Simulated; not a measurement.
Two isomers of CH6ClFSi2: A = `C[Si](F)([SiH3])Cl`, B = `C[SiH](Cl)[SiH2]F`.

Calculated with an electronic-structure code (gas phase, PBE0-D4/def2-TZVP geometries, no zero-point term in ΔE). CCSD(T)/CBS adds triple-zeta CCSD(T) − MP2 to the extrapolated MP2 energy (def2 sets, frozen cores). Functionals use def2-TZVPP. B3LYP here is the variant with VWN-RPA as its local correlation; programs differ in this. One conformer a species, not always the lowest.

(1) Which isomer does CCSD(T)/CBS put lower? Give the gap. (Best estimate.)

(2) Give E(B) − E(A) in kJ/mol with B2PLYP, PBE0-D4, r2SCAN-D4, B3LYP, PBE-D4, CCSD(T)/def2-TZVPP, ωB97M-V. (Estimate.)

(3) Does the order hold for the free energy at 298.15 K (harmonic terms from PBE0-D4)? (Best estimate.)

Largest T1 diagnostic: 0.011.

Results:

(1) The program gave: A, by 23.6 kJ/mol.

(2) The calculation gave: B2PLYP 23.2, PBE0-D4 25.4, r2SCAN-D4 27.5, B3LYP 22.6, PBE-D4 26.2, CCSD(T)/def2-TZVPP 24.9, ωB97M-V 25.8. None reverses the order clearly.

(3) Computed: Yes: G(B) − G(A) = +24.2 kJ/mol, for one conformer each. Modes under 60 cm⁻¹, often nearly free rotors, make the harmonic entropy too high.

Leaving LDA and LC-ωPBE aside and taking each functional with its dispersion term where it has one, the values, not all of them listed here, spread over 5.1 kJ/mol, from B2PLYP to B97M-V. LDA lies +5.2 kJ/mol from PBE without D4. In def2-TZVPP, CCSD(T) changes the Hartree–Fock value by +5.7 kJ/mol (the triples alone add +1.0 kJ/mol) and MP2 by +4.4 kJ/mol.

Wall-clock times of runs on species here (11 atoms): LC-wPBE/def2-TZVPP single point (2 runs), 3.2 to 3.7 s each; r2SCAN-D4/def2-TZVPP single point (2 runs), 6.5 to 7 s each; wB97M-V/def2-TZVPP single point (2 runs), 13 to 16 s each; PBE0-D4/def2-TZVP vibrational analysis (2 runs), 3 to 3.8 min each. They ran on 4 threads of Arm Neoverse V1 or Intel Xeon Platinum 8375C. The hosts were shared, so the times are rough. The program was a development build.
